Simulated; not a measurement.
Basis sets compared for Ga(SeMe2)H3 (C₂H₉GaSe). The state is a singlet with charge 0. Geometry PBE0-D4/def2-SVP. The program on 2 threads of AMD EPYC 7R13 on a shared host; times are rough, and most runs start from earlier orbitals.

```xyz
13

Ga   -0.1597   -1.7167   -1.2341
Se    0.0097   -0.4154    1.0228
C    -1.3819    0.8884    0.6768
C     1.5311    0.6891    0.5525
H    -1.2999    1.2408   -0.3600
H    -1.2984    1.7202    1.3884
H    -2.3425    0.3752    0.8155
H     1.4104    1.0552   -0.4758
H     1.6217    1.5206    1.2636
H     2.4208    0.0486    0.6127
H    -1.5399   -2.4455   -0.9968
H     1.1801   -2.5453   -1.1225
H    -0.1515   -0.4153   -2.1431
```

LC-ωPBE has ω = 0.4 bohr⁻¹.

Binding counts from free atoms (Ga doublet, Se triplet, C triplet, H doublet) in the same basis, without a counterpoise term.

```csv
level,functions,energy (Eh),HOMO (eV),LUMO (eV),binding per atom (eV),wall time
PBE-D4/def2-SVP,137,-4406.6454,-6.31,-0.98,3.26,2.5 s
PBE-D4/def2-TZVP,212,-4407.2801,-6.38,-1.18,3.25,3.6 s
PBE0-D4/def2-SVP,137,-4406.7860,-7.50,-0.04,3.24,4.3 s
PBE0-D4/def2-TZVP,212,-4407.4162,-7.51,-0.27,3.22,7 s
LC-ωPBE/def2-TZVP,212,-4407.4295,-10.10,1.98,3.20,5.5 s
```

(1) Estimate the rows for PBE-D4/def2-TZVPD, PBE0-D4/def2-TZVPD, LC-ωPBE/def2-TZVPD.

Results:

(1) 
```csv
level,functions,energy (Eh),HOMO (eV),LUMO (eV),binding per atom (eV),wall time
PBE-D4/def2-TZVPD,266,-4407.2814,-6.39,-1.30,3.25,7.5 s
PBE0-D4/def2-TZVPD,266,-4407.4173,-7.51,-0.46,3.22,11 s
LC-ωPBE/def2-TZVPD,266,-4407.4308,-10.09,1.05,3.20,9 s
```
